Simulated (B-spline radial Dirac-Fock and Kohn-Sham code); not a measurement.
Muonic X-ray lines of ²⁵¹Cf

Nucleus: ²⁵¹Cf, uniformly charged sphere, rms radius 5.8435 fm (empirical formula).

These are calculated numbers from an atomic code on a B-spline grid; the model is the Dirac equation of a negative muon with reduced mass in the field of a spherical finite nucleus, with the Uehling potential to all orders; nuclear polarisation, deformation, hyperfine structure, self-energy, higher-order vacuum polarisation, relativistic recoil and electron screening are left out. For strongly deformed nuclei the low levels mix with nuclear rotations, which this model lacks.

```csv
transition,energy (keV),"point nucleus, no QED (keV)"
2p3/2 → 1s1/2,6824,24810
2p1/2 → 1s1/2,6560,23520
3p3/2 → 1s1/2,10320,28650
3d5/2 → 2p3/2,3378,3938
3d3/2 → 2p1/2,3557,5134
4f7/2 → 3d5/2,1346,1343
4f5/2 → 3d3/2,1411,1418
5g9/2 → 4f7/2,619.1,615.8
6h11/2 → 5g9/2,334.4,333.0
```

The 2p fine-structure splitting is 263.1 keV, and 2s lies 1889 keV above 2p1/2.
